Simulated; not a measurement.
C₆H₅MoN₃O₂⁻, that is MoCp(NO)2(CN) with one electron more. Total charge -1; doublet. Geometry PBE-D4/def2-SVP, that of the neutral singlet; atoms count from 1.

```xyz
17

Mo   -0.770    0.075   -0.013
C     1.243   -0.507    1.126
C     1.491    0.736    0.466
C     1.377    0.529   -0.944
C     1.063   -0.858   -1.161
C     0.980   -1.497    0.116
H     1.254   -0.673    2.210
H     1.692    1.694    0.958
H     1.510    1.294   -1.719
H     0.925   -1.342   -2.136
H     0.766   -2.558    0.294
N    -2.021   -0.884    0.929
O    -2.734   -1.598    1.530
N    -1.866    0.307   -1.466
O    -2.477    0.389   -2.466
C    -1.149    1.920    0.880
N    -1.284    2.973    1.395
```

In the def2 sets Mo takes a core potential; there is no spin–orbit coupling. Single mean-field runs in def2-TZVP are fitted with def2-universal-jkfit. The charge -1 doublet is spin-contaminated (final ⟨S²⟩ up to 0.88, 0.75 for a pure state).

Question: Estimate the Mulliken populations from the PBE0/def2-TZVP orbitals of the program.

Answer: 
```
atom  charge (e)  spin (α − β)  d electrons
 Mo1        0.74         -0.55         4.41
  C2       -0.22         -0.01            –
  C3       -0.15          0.01            –
  C4       -0.22         -0.01            –
  C5       -0.19          0.00            –
  C6       -0.19          0.00            –
  H7        0.12          0.00            –
  H8        0.14          0.00            –
  H9        0.12          0.00            –
 H10        0.12          0.00            –
 H11        0.12          0.00            –
 N12       -0.12          0.48            –
 O13       -0.35          0.30            –
 N14       -0.12          0.48            –
 O15       -0.35          0.30            –
 C16       -0.28          0.03            –
 N17       -0.18         -0.03            –
```
Mulliken values depend strongly on the basis.

Question: Where does the spin sit?

Answer: Summed by element: Mo -0.55, C 0.01, H 0.00, N 0.93, O 0.60, of 1 unpaired in all. Largest on single atoms: Mo1 -0.55, N12 0.48, N14 0.48.

Question: And the Mayer bond orders between heavy atoms (over 0.3)?

Answer: Mo1–C5 0.30 (2.36 Å); Mo1–C6 0.30 (2.36 Å); Mo1–N12 1.42 (1.84 Å); Mo1–O13 0.31 (3.01 Å); Mo1–N14 1.42 (1.84 Å); Mo1–O15 0.31 (3.01 Å); Mo1–C16 0.91 (2.08 Å); C2–C3 1.36 (1.43 Å); C2–C6 1.27 (1.44 Å); C3–C4 1.36 (1.43 Å); C4–C5 1.27 (1.44 Å); C5–C6 1.36 (1.43 Å); N12–O13 1.58 (1.17 Å); N14–O15 1.58 (1.17 Å); C16–N17 3.00 (1.18 Å).
